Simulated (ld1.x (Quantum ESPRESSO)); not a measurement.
**Building the RRKJ potential for Ge (Wu–Cohen, scalar-relativistic).**

* Element: germanium (Ge)
* Generator: ld1.x (Quantum ESPRESSO) 7.5
* Type: norm-conserving RRKJ (Kleinman–Bylander form)
* Functional: Wu–Cohen
* Relativity: scalar-relativistic
* Frozen core: [Ar] 3d10
* Valence charge: 4
* Reference configuration: 4s2 4p2
* Partial waves: 4s (bound): rc 1.90 bohr; 4p (bound): rc 1.50 bohr; 4d channel at -0.15 Ry: rc 2.05 bohr
* Local potential: all-electron potential smoothed inside 1.45 bohr (lloc = -1)
* Core correction: none
* rho0: 0.005

All-electron outer shells of the reference configuration (Wu–Cohen, scalar-relativistic, ld1.x):

```tsv
shell	level (eV)	outermost node (bohr)	outermost maximum (bohr)
3p	-115.48	0.23	0.54
3d	-29.30	–	0.50
4s	-11.77	0.77	1.73
4p	-3.89	0.82	2.22
```

What the tests gave:

| Item | Value |
| --- | --- |
| Cutoffs needed | 40 Ry and 50 Ry (the cutoffs (Ry, on a coarse ladder) from which the occupation-weighted sum of valence levels, in a spherical-Bessel basis at the reference potential, stays within 10 and 1 mRy of its value at 400 Ry) |
| Ghost test | no extra level below or beside the all-electron valence levels (s, p, d, f tested) (spherical-Bessel basis up to 400 Ry, 20 bohr box) |
| Largest excitation error | +76 meV (all-electron minus pseudo) for 4s0 4p4, out of 7 test configurations |

Generation and tests took about 1.7 s on one core of a shared server CPU.
